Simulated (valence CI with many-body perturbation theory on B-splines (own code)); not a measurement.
## Sensitivity of CI+MBPT for Md62+

Calculated by relativistic CI+MBPT: three valence electrons over a frozen Dirac-Fock core [Kr], a basis of 6 s, 6 p, 5 d, 5 f, 1 g functions for each j, with the one-electron correlation potential Σ1, the two-electron term Σ2, the three-electron term Σ3, Breit, model QED; selected CI, second order for the rest, scaled by the run's own slope (own B-spline code, finite nucleus).

The last digits are not significant, and no measured levels were compared; by estimate large intervals hold to a few tenths of a per cent, small ones and those within an open d or f shell to about a per cent. The list stops below the first excitations out of the core. Only levels of the ground parity were solved; by the run's estimate the other parity begins above the list, which can be wrong where configurations are misplaced.

The reference run has the lowest level (4d3/2^3) J=3/2 and an ionisation energy of 4195.73 eV. Its largest variational space holds 2354 state functions.

Levels are named by their leading jj configuration (3d3/2^4 stands for four electrons in 3d with j = 3/2), which in mixed levels can hold well under half, so a name can repeat and another be missing. Letters in brackets count levels of one name in rising energy.

Changed runs:
A. hole-hole ladder in Σ2 on → off
B. size limit of the variational space 10000 → 3000; second order for the rest on → off; highest l in the core sums 6 → 4
C. scale of Σ1 1 → 1.1
D. closed core [Kr] → [Kr] 4d1 (bad on purpose)

Excitation energies of the reference run in cm⁻¹, and shifts in cm⁻¹:

```
                    Level  Reference      A      B      C
(4d3/2^2 4d5/2) J=5/2 [a]     724040  -2501   +110   +179
    (4d3/2^2 4d5/2) J=3/2     750183  -1545    +32   +179
    (4d3/2^2 4d5/2) J=9/2     774960  -3873   +223   +180
    (4d3/2^2 4d5/2) J=7/2     777806  -2576   +125   +180
    (4d3/2^2 4d5/2) J=1/2     778144   -405    -41   +179
(4d3/2^2 4d5/2) J=5/2 [b]     897207  +2179   -151   +181
(4d3/2 4d5/2^2) J=7/2 [a]    1490420  -3205   +147   +358
    (4d3/2 4d5/2^2) J=9/2    1517670  -3900   +194   +359
(4d3/2 4d5/2^2) J=3/2 [a]    1537870    +10   -3.8   +358
    (4d3/2 4d5/2^2) J=1/2    1553360   +308    -55   +359
(4d3/2 4d5/2^2) J=5/2 [a]    1553670  -1199    -14   +358
   (4d3/2 4d5/2^2) J=11/2    1563630  -4746   +265   +359
   Ionisation energy (eV)    4195.73  -0.52  +0.14  +0.32
```

Run D: It gave no result: the perturbation theory needs a core of closed shells. The program said: "the core must hold closed shells only".

Cost: 4 of the runs behind this took 26 to 34 s of wall time each, on one thread of Arm Neoverse V1. The hosts were shared with other jobs.
